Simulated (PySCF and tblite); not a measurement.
4 constitutional isomers of C7H10:

```tsv
isomer	SMILES
A	[CH:1]1=[CH:2][C@H:3]2[CH2:4][C@@H:5]([CH2:6]1)[CH2:7]2
B	[CH:1]1=[CH:2][C@@H:3]2[CH2:4][C@@H:5]2[CH2:6][CH2:7]1
C	[CH:1]1=[CH:2][CH2:3][C@@H:4]2[CH2:5][C@@H:6]2[CH2:7]1
D	[CH:1]1=[CH:2][C@@H:3]2[CH2:4][CH2:5][C@H:6]1[CH2:7]2
```

Computed spectrum of one of them (conformer average at 298.15 K; GFN2-xTB geometries, energies r2SCAN/pcseg-1 (IEF-PCM, cyclohexane) (D3(BJ) added where defined), GIAO shieldings B3LYP/pcSseg-1 (IEF-PCM, cyclohexane), SCF tolerance 1e-07; references on GFN2-xTB geometries), in ppm: ¹H (against TMS): 6.33 (2H), 2.75 (2H), 1.76 (2H), 1.39 (1H), 1.07 (2H), 1.05 (1H). ¹³C (against TMS): 145.3 (2C), 54.0 (1C), 46.6 (2C), 28.3 (2C). Of the H, only those on carbon are given.

Task: Which isomer is it?

Result: D. Signals are matched in order of shift, without assignment. After a straight-line scaling (slope 0.85 to 1.15) of computed carbon shifts, the largest errors are A 11.7 ppm (at 145.3), B 7.9 ppm (at 28.3), C 10.4 ppm (at 46.6), D 0.2 ppm (at 46.6). Assigned: ¹H (against TMS): 6.33 (H1/H2, 2H), 2.75 (H3/H6, 2H), 1.76 (H4a/H5a, 2H), 1.39 (H7a, 1H), 1.07 (H4b/H5b, 2H), 1.05 (H7b, 1H). ¹³C (against TMS): 145.3 (C1/C2), 54.0 (C7), 46.6 (C3/C6), 28.3 (C4/C5). For comparison, at another level (GFN2-xTB geometries, energies PBE0/pcSseg-1 (IEF-PCM, chloroform) (D3(BJ) added where defined), GIAO shieldings PBE0/pcSseg-1 (IEF-PCM, chloroform)) the isomers give: A: ¹H (against TMS): 6.93 (H2, 1H), 5.82 (H1, 1H), 2.60 (H5, 1H), 2.59 (H6, 2H), 2.43 (H3, 1H), 2.28 (H4a/H7a, 2H), 1.36 (H4b/H7b, 2H). ¹³C (against TMS): 150.2 (C2), 132.0 (C1), 40.1 (C6), 36.3 (C4/C7), 35.9 (C5), 35.0 (C3). B: ¹H (against TMS): 6.54 (H2, 1H), 5.83 (H1, 1H), 2.07 (H7a, 1H), 1.99 (H6a, 1H), 1.94 (H7b, 1H), 1.55 (H6b, 1H), 1.42 (H5, 1H), 1.28 (H3, 1H), 0.79 (H4a, 1H), 0.63 (H4b, 1H). ¹³C (against TMS): 138.3 (C2), 131.5 (C1), 25.0 (C7), 22.2 (C6), 18.5 (C5), 13.9 (C3), 11.8 (C4). C: ¹H (against TMS): 5.82 (H1/H2, 2H), 2.63 (H3a/H7a, 2H), 2.46 (H3b/H7b, 2H), 1.08 (H4/H6, 2H), 0.43 (H5a, 1H), 0.41 (H5b, 1H). ¹³C (against TMS): 133.1 (C1/C2), 28.8 (C3/C7), 13.8 (C4/C6), 6.4 (C5). D: ¹H (against TMS): 6.48 (H1/H2, 2H), 2.81 (H3/H6, 2H), 1.79 (H4a/H5a, 2H), 1.35 (H7a, 1H), 1.07 (H7b, 1H), 1.04 (H4b/H5b, 2H). ¹³C (against TMS): 145.5 (C1/C2), 53.1 (C7), 45.5 (C3/C6), 27.4 (C4/C5).

Shifts are unscaled: against experiment ¹³C can be off by 15 ppm or more and ¹H by 0.8 ppm.

Time and hardware: the calculation behind this (17 atoms in its input) took 4.4 min of wall time on one thread of Arm Neoverse N1, with a peak memory of 1.1 GiB. The host was shared with other jobs, which can slow a run.
